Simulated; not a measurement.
Problem. Successive ionisation energies (eV) of one element, from differences of total energies of ions in their ground configurations, starting at charge 66: 7646.8, 7818.6, 8185.2, 8365.6, 8547.3, 8730.4, 9232.2, 9389.0, 9546.2, 9703.5, 10825.8, 11001.1, 11384.0, 11544.8, 24120, 24539, 24960, 25381, 29547, 30058, 30798, 31188. All-electron calculation, Dirac Kohn-Sham, exchange-only PBE, spin-unpolarised, spherical densities, finite nucleus; open shells fill j = l - 1/2 first; Fermi nuclear charge, rms radius 5.7848 fm. Program: a radial shooting solver on a logarithmic mesh with Libxc functionals. Which element is it?

Solution. Thorium (Z = 90). The first species listed is Th66+ in [Ar] 3d6, the last Th87+ in [He] 2s1.

Cost: 23 timed runs behind this needed 0.01 to 0.06 s of wall time each (median 0.04 s), on one thread (processor not recorded).
